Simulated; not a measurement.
The numbers below are computed, except where a source is named.
Problem. Valence configurations of Mc I (all share [Rn]). Code: a radial shooting solver on a logarithmic mesh with Libxc functionals. Model: Dirac Kohn-Sham, BLYP, spin-unpolarised, spherical densities, point nucleus; open shells fill j = l - 1/2 first. Order these by energy: 5f14 6d10 7s1 7p4; 5f14 6d8 7s2 7p5; 5f12 6d9.5 7s2 7p5.5; 5f13 6d10 7s2 7p4; 5f12 6d10 7s2 7p5; 5f14 6d10 7s2 7p3; 5f14 6d10 7p5.

Solution. From the lowest, in eV above it: 5f14 6d10 7s2 7p3 0.000; 5f14 6d10 7s1 7p4 14.945; 5f14 6d10 7p5 30.914; 5f14 6d8 7s2 7p5 34.869; 5f13 6d10 7s2 7p4 107.00; 5f12 6d10 7s2 7p5 225.24; 5f12 6d9.5 7s2 7p5.5 236.92. A standard periodic table (an extrapolation for this element) lists [Rn] 5f14 6d10 7s2 7p3 as the ground configuration; this level of theory agrees among the configurations tried. The energies are those of spherical spin-averaged densities, not of single terms.

Time and hardware: 7 timed runs behind this took 0.22 to 0.24 s of wall time each (median 0.23 s), on one thread (processor not recorded).
